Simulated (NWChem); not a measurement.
Species: Al$_{2}$H$_{6}$; SMILES of its parts [AlH3].[AlH3]

```xyz
8

Al     0.0000     1.2993     0.0000
Al     0.0000    -1.2993     0.0000
H      0.0000     0.0000     1.1580
H      1.4190     1.9881     0.0000
H     -1.4190     1.9881     0.0000
H      0.0000     0.0000    -1.1580
H      1.4190    -1.9881     0.0000
H     -1.4190    -1.9881     0.0000
```
Atoms are numbered in this order, from 1.

All runs: NWChem. The geometry was optimised at PBE0-D3(BJ)/def2-TZVP.

Problem. Taking PBE/def2-TZVPP as the yardstick, which of these has the fewest basis functions while keeping “highest occupied level (eV)” within 0.2 eV of it: PBE/def2-TZVP; PBE/def2-SVPD; PBE/def2-SVP; PBE/STO-3G; PBE/def2-TZVPD?

Solution. PBE/def2-SVP.
| level | basis functions | highest occupied level (eV) |
|---|---|---|
| PBE/STO-3G | 24 | -4.69 |
| PBE/def2-SVP | 66 | -7.34 |
| PBE/def2-SVPD | 96 | -7.34 |
| PBE/def2-TZVP | 110 | -7.35 |
| PBE/def2-TZVPD | 140 | -7.35 |
| PBE/def2-TZVPP | 168 | -7.35 |

The yardstick is one finite set, not the basis-set limit.
